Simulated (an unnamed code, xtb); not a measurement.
## Two structures of AlClH2InN

We compare a, a singlet given by its coordinates, with b, `[Cl][AlH][NH][In]`, a singlet. Both are isolated molecules in the gas phase, relaxed with PBE0-D3(BJ)/def2-SVP; the shapes shown needn't be the lowest conformers.

a (Å):

| atom | x (Å) | y (Å) | z (Å) |
| --- | --- | --- | --- |
| Al | -0.2807 | -0.3607 | -0.9229 |
| Cl | 1.1764 | 1.1495 | -1.3688 |
| In | 0.9947 | 0.6271 | 2.0130 |
| N | -0.3284 | -0.5848 | 0.8171 |
| H | -1.0605 | -1.0223 | -2.1249 |
| H | -0.9462 | -1.2512 | 1.2787 |

Close contacts (Å): Al1–Cl2 2.15, Al1–In3 3.35, Al1–N4 1.76, In3–N4 2.16, Al1–H5 1.58, N4–H6 1.02.

b (Å):

```xyz
6

Al   -0.5053   -0.9118   -0.4226
Cl   -1.7942   -1.8771    0.9509
In    0.6724    2.0508   -1.9260
N    -0.5075    0.8428   -0.6277
H    -1.1634    1.3724   -0.0484
H     0.4783   -1.8073   -1.2778
```

**Question.** Estimate E(b) − E(a) at the level CCSD(T)/def2-SVP + ΔMP2/def2-TZVPP.

**Answer.** Not settled: CCSD(T)/def2-SVP + ΔMP2/def2-TZVPP gives E(b) − E(a) = +5.73 kJ/mol, but this leans on the basis-set step: CCSD(T) alone gives +3.87 kJ/mol.

Level by level:

```tsv
level	geometry	E(b) − E(a) (kJ/mol)	departure from the last row (kJ/mol)	job, with rough time for the two
PBE0-D3(BJ)/def2-SVP	PBE0-D3(BJ)/def2-SVP	+7.33	+1.60	optimisation, 38 s
HF/def2-SVP	PBE0-D3(BJ)/def2-SVP	+0.53	−5.21	part of the CCSD(T) run
MP2/def2-SVP	PBE0-D3(BJ)/def2-SVP	+4.14	−1.59	part of the CCSD(T) run
CCSD(T)/def2-SVP	PBE0-D3(BJ)/def2-SVP	+3.87	−1.86	single point
CCSD(T)/def2-SVP + ΔMP2/def2-TZVPP	PBE0-D3(BJ)/def2-SVP	+5.73		single point, 22 s
```

HF/def2-SVP finds them nearly level. The largest departure from CCSD(T)/def2-SVP + ΔMP2/def2-TZVPP is that of HF/def2-SVP, 5.21 kJ/mol. Levels run at GFN2-xTB geometries aren't shown. The last row adds to CCSD(T) the change of the MP2 difference between the two basis sets, here +1.86 kJ/mol.

With harmonic frequencies from PBE0-D3(BJ)/def2-SVP (ideal gas, rigid rotor, one conformer each, 298.15 K, 1 atm): on the last row, ΔE + ΔZPE = +5.68 kJ/mol. A mode under 50 cm⁻¹ makes harmonic enthalpies and free energies unreliable, so none is given.

The correlated steps freeze 15 core orbitals; the filled d shell of In is correlated, in a basis made for valence electrons. Atoms past krypton carry core potentials in the def2 sets and no spin–orbit term is included. Codes used: unnamed code; the last row on 1 thread of Intel(R) Xeon(R) 6975P-C (Granite Rapids) on a shared host.
